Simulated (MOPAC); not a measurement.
MOPAC input (PM3):

```
PM3 FORCE THERMO(298,298) PRECISE LET UHF MS=0.5 GEO-OK AUX(PRECISION=9) THREADS=1
H3O

O     0.18731513 1    0.21223570 1    0.00823978 1
H    -0.74887448 1    0.01106335 1    0.00439685 1
H     0.65913807 1   -0.61314438 1   -0.03008100 1
H    -1.67660359 1   -1.32617411 1   -0.04883978 1
```

Output:

```
 *******************************************************************************
 **                                                                           **
 **                              MOPAC v23.2.5                                **
 **                                                                           **
 *******************************************************************************
 ** MOPAC's Digital Object Identifier: https://doi.org/10.5281/zenodo.6511958 **
 **                                                                           **
 ** Please cite the open-source release paper for use of this MOPAC version:  **
 ** J. E. Moussa and J. J. P. Stewart (2026)                                  **
 ** MOPAC: An open-source semiempirical molecular orbital program             **
 ** J. Open Source Softw., 11(119), 8025, https://doi.org/10.21105/joss.08025 **
 *******************************************************************************

                              PM3 CALCULATION RESULTS

 *******************************************************************************
 *  PM3        - The PM3 Hamiltonian to be used
 *  GEO-OK     - OVERRIDE INTERATOMIC DISTANCE AND OTHER SAFETY CHECKS
 *  UHF        - UNRESTRICTED HARTREE-FOCK CALCULATION
 *  MS=        - IN MECI, MAGNETIC COMPONENT OF SPIN =  0.5
 *  LET        - OVERRIDE SOME SAFETY CHECKS
 *  PRECISE    - TIGHTER CRITERIA TO BE USED
 *  FORCE      - FORCE CALCULATION SPECIFIED
 *  AUX        - OUTPUT AUXILIARY INFORMATION
 *  THERMO     - THERMODYNAMIC QUANTITIES TO BE CALCULATED
 *******************************************************************************
PM3 FORCE THERMO(298,298) PRECISE LET UHF MS=0.5 GEO-OK AUX(PRECISION=9) THREADS=1
 H3O

   ATOM   CHEMICAL          X               Y               Z
  NUMBER   SYMBOL      (ANGSTROMS)     (ANGSTROMS)     (ANGSTROMS)

     1       O          0.18731513  *   0.21223570  *   0.00823978  *
     2       H         -0.74887448  *   0.01106335  *   0.00439685  *
     3       H          0.65913807  *  -0.61314438  *  -0.03008100  *
     4       H         -1.67660359  *  -1.32617411  *  -0.04883978  *

          CARTESIAN COORDINATES

    NO.       ATOM           X           Y           Z

     1         O          0.1873      0.2122      0.0082
     2         H         -0.7489      0.0111      0.0044
     3         H          0.6591     -0.6131     -0.0301
     4         H         -1.6766     -1.3262     -0.0488

  H: (PM3): J. J. P. STEWART, J. COMP. CHEM. 10, 209 (1989).
  O: (PM3): J. J. P. STEWART, J. COMP. CHEM. 10, 209 (1989).

           Empirical Formula: H3 O  =     4 atoms

      MOLECULAR POINT GROUP   :   Cs

          UHF CALCULATION, NO. OF ALPHA ELECTRONS =    5
                           NO. OF BETA  ELECTRONS =    4

          HEAT OF FORMATION =      -5.757300 KCALS/MOLE

          CARTESIAN COORDINATE DERIVATIVES

   NUMBER  ATOM         X            Y            Z

     1       O     -0.001514    -0.002355     0.000000
     2       H      0.000763     0.001958     0.000000
     3       H      0.001716     0.000583     0.000000
     4       H     -0.000965    -0.000186     0.000000

 DIPOLE           X         Y         Z       TOTAL
 POINT-CHG.     0.471     0.723     0.000     0.863
 HYBRID         0.445     0.621    -0.000     0.764
 SUM            0.916     1.344     0.000     1.627

          GRADIENT NORM =   0.00406

          MOLECULAR WEIGHT =   19.02

          ROTATIONAL CONSTANTS IN CM(-1)

          A =   16.07285259   B =    2.79246522   C =    2.37912143

           PRINCIPAL MOMENTS OF INERTIA IN UNITS OF 10**(-40)*GRAM-CM**2

          A =        1.7416   B =       10.0244   C =       11.7660

          ORIENTATION OF MOLECULE IN FORCE CALCULATION

    NO.       ATOM         X         Y         Z

     1          O      -0.1492   -0.1071    0.0000
     2          H       0.8084   -0.1071    0.0000
     3          H      -0.4369    0.7999    0.0000
     4          H       1.9966    1.0065   -0.0000

    FIRST DERIVATIVES WILL BE USED IN THE CALCULATION OF SECOND DERIVATIVES

    FOR POINT-GROUP Cs   THERE ARE   2 UNIQUE SYMMETRY FUNCTIONS.

(To convert to Hartree/Bohr^2, multiply by (10^(-21) x N x a0^2)/(4.184 x 627.51) =  0.0642)

           FORCE MATRIX IN MILLIDYNES/ANGSTROM

                  O  1       H  2       H  3       H  4
 ------------------------------------------------------
     O    1  12.600049
     H    2   7.773680   8.390884
     H    3   8.171208   1.116138   8.692469
     H    4   0.166518   0.300683   0.036635   0.433314

          HEAT OF FORMATION =      -5.757300 KCALS/MOLE

          ZERO POINT ENERGY      15.600 KCAL/MOL

           NORMAL COORDINATE ANALYSIS (Total motion = 1 Angstrom)

   Root No.       1         2         3         4         5         6

                 1 A"      1 A'      2 A'      3 A'      4 A'      5 A'

                 204.5     215.5     916.3    1798.7    3816.1    3961.1

           1   -0.0000   -0.0018   -0.0404   -0.0211   -0.0434   -0.0074
           2   -0.0000   -0.0064   -0.0204   -0.0343    0.0212   -0.0329
           3   -0.0356   -0.0000    0.0000    0.0000    0.0000    0.0000
           4    0.0000   -0.0023   -0.0235    0.0172    0.6052    0.3484
           5    0.0000    0.3157   -0.1328    0.4596   -0.0062   -0.0427
           6    0.5203   -0.0000    0.0000   -0.0000   -0.0000   -0.0000
           7    0.0000   -0.3060    0.2106    0.3849    0.0911   -0.2295
           8    0.0000   -0.1046    0.0648    0.1432   -0.3244    0.5680
           9    0.2448    0.0000   -0.0000   -0.0000   -0.0000   -0.0000
          10   -0.0000    0.3369    0.4534   -0.0675   -0.0074   -0.0011
          11   -0.0000   -0.1094    0.3923   -0.0583   -0.0061   -0.0023
          12   -0.1993   -0.0000   -0.0000    0.0000    0.0000    0.0000

           MASS-WEIGHTED COORDINATE ANALYSIS (NORMAL COORDINATES)

   Root No.       1         2         3         4         5         6

                 1 A"      1 A'      2 A'      3 A'      4 A'      5 A'

                 204.5     215.5     916.3    1798.7    3816.1    3961.1

           1   -0.0000   -0.0125   -0.2374   -0.1305   -0.2405   -0.0412
           2   -0.0000   -0.0444   -0.1202   -0.2124    0.1175   -0.1826
           3   -0.2272   -0.0000    0.0000    0.0000    0.0000    0.0000
           4    0.0000   -0.0039   -0.0346    0.0268    0.8417    0.4848
           5    0.0000    0.5491   -0.1962    0.7144   -0.0086   -0.0595
           6    0.8326   -0.0000    0.0000   -0.0000   -0.0000   -0.0000
           7    0.0000   -0.5324    0.3109    0.5983    0.1267   -0.3193
           8    0.0000   -0.1819    0.0956    0.2226   -0.4512    0.7902
           9    0.3917    0.0000   -0.0000   -0.0000   -0.0000   -0.0000
          10   -0.0000    0.5861    0.6695   -0.1050   -0.0102   -0.0015
          11   -0.0000   -0.1903    0.5792   -0.0906   -0.0084   -0.0032
          12   -0.3190   -0.0000   -0.0000    0.0000    0.0000    0.0000

          DESCRIPTION OF VIBRATIONS

 VIBRATION          1    1A"         ATOM PAIR     ENERGY CONTRIBUTION    RADIAL
 FREQUENCY           204.54         O 1 -- H 2         +91.6% ( 74.6%)      0.0%
 TRANSITION DIPOLE   1.0717         O 1 -- H 3          +8.4% ( 22.6%)      0.0%
 TRAVEL (Ang.)       0.7665
 REDUCED MASS        0.5611
 EFFECTIVE MASS      1.3762
 FORCE CONSTANT      0.0138

 VIBRATION          2    1A'         ATOM PAIR     ENERGY CONTRIBUTION    RADIAL
 FREQUENCY           215.49         O 1 -- H 2         +55.4% (344.5%)      0.0%
 TRANSITION DIPOLE   0.4950         O 1 -- H 3         +44.6% (309.1%)      0.2%
 TRAVEL (Ang.)       0.9621
 REDUCED MASS        0.3381
 EFFECTIVE MASS      1.3481
 FORCE CONSTANT      0.0092

 VIBRATION          3    2A'         ATOM PAIR     ENERGY CONTRIBUTION    RADIAL
 FREQUENCY           916.30         O 1 -- H 3         +85.1% ( 57.4%)      0.5%
 TRANSITION DIPOLE   0.3993         O 1 -- H 2         +14.9% ( 24.0%)     87.7%
 TRAVEL (Ang.)       0.3215
 REDUCED MASS        0.7121
 EFFECTIVE MASS      2.0452
 FORCE CONSTANT      0.3523

 VIBRATION          4    3A'         ATOM PAIR     ENERGY CONTRIBUTION    RADIAL
 FREQUENCY          1798.73         O 1 -- H 2         +57.7% ( 58.0%)      2.8%
 TRANSITION DIPOLE   0.2888         O 1 -- H 3         +42.3% ( 49.6%)      5.2%
 TRAVEL (Ang.)       0.2758
 REDUCED MASS        0.4929
 EFFECTIVE MASS      1.5106
 FORCE CONSTANT      0.9396

 VIBRATION          5    4A'         ATOM PAIR     ENERGY CONTRIBUTION    RADIAL
 FREQUENCY          3816.12         O 1 -- H 2         +74.6% ( 88.2%)     98.7%
 TRANSITION DIPOLE   0.1876         O 1 -- H 3         +25.4% ( 51.5%)     93.1%
 TRAVEL (Ang.)       0.1666
 REDUCED MASS        0.6367
 EFFECTIVE MASS      1.4872
 FORCE CONSTANT      5.4632

 VIBRATION          6    5A'         ATOM PAIR     ENERGY CONTRIBUTION    RADIAL
 FREQUENCY          3961.09         O 1 -- H 3         +76.9% ( 85.7%)     99.9%
 TRANSITION DIPOLE   0.1772         O 1 -- H 2         +23.1% ( 47.0%)     94.8%
 TRAVEL (Ang.)       0.1672
 REDUCED MASS        0.6088
 EFFECTIVE MASS      1.2349
 FORCE CONSTANT      5.6283

      SYMMETRY NUMBER FOR POINT-GROUP Cs  =  1

          SYSTEM IS A GROUND STATE

 H3O

          MOLECULE IS NOT LINEAR

          THERE ARE  6 GENUINE VIBRATIONS IN THIS SYSTEM
          THIS THERMODYNAMICS CALCULATION IS LIMITED TO
          MOLECULES WHICH HAVE NO INTERNAL ROTATIONS

                    CALCULATED THERMODYNAMIC PROPERTIES
                                          *
   TEMP. (K)   PARTITION FUNCTION   H.O.F.    ENTHALPY  HEAT CAPACITY ENTROPY
                                   KCAL/MOL   CAL/MOLE    CAL/K/MOL  CAL/K/MOL

 298.00  VIB.     0.2495D+01                   716.4108     4.1535     4.2206
         ROT.     0.5113D+03                   888.2803     2.9808    15.3748
         INT.     0.1275D+04                  1604.6911     7.1343    19.5955
         TRA.     0.8021D+26                  1480.4672     4.9680    34.7690
         TOT.                       -5.757    3085.1583    12.1023    54.3645

   *: NOTE: HEATS OF FORMATION ARE RELATIVE TO THE
            ELEMENTS IN THEIR STANDARD STATE AT 298K
              (=  Standard Enthalpy of Formation).

            Hvib:  Zero-point energy is not included.
                   frequencies of less than zero cm-1 are not included.
            Hrot = (3/2)RT
            Htra = (3/2)RT + pV = (5/2)RT

            Heat capacity is Cp, not Cv

          For more information, see: HTTP://OpenMOPAC.net/Manual/thermochemistry.html

           FORCE CONSTANT IN CARTESIAN COORDINATES (Millidynes/A)

    ATOM   CHEMICAL       X               Y               Z
   NUMBER   SYMBOL  FORCE CONSTANT  FORCE CONSTANT  FORCE CONSTANT

      1       O        9.152268        8.318157        0.025644
      2       H        8.318460        1.042010        0.017011
      3       H        1.833023        7.679975        0.004546
      4       H        0.254502        0.184081        0.002470

 **********************
 *                    *
 * JOB ENDED NORMALLY *
 *                    *
 **********************

 == MOPAC DONE ==
```
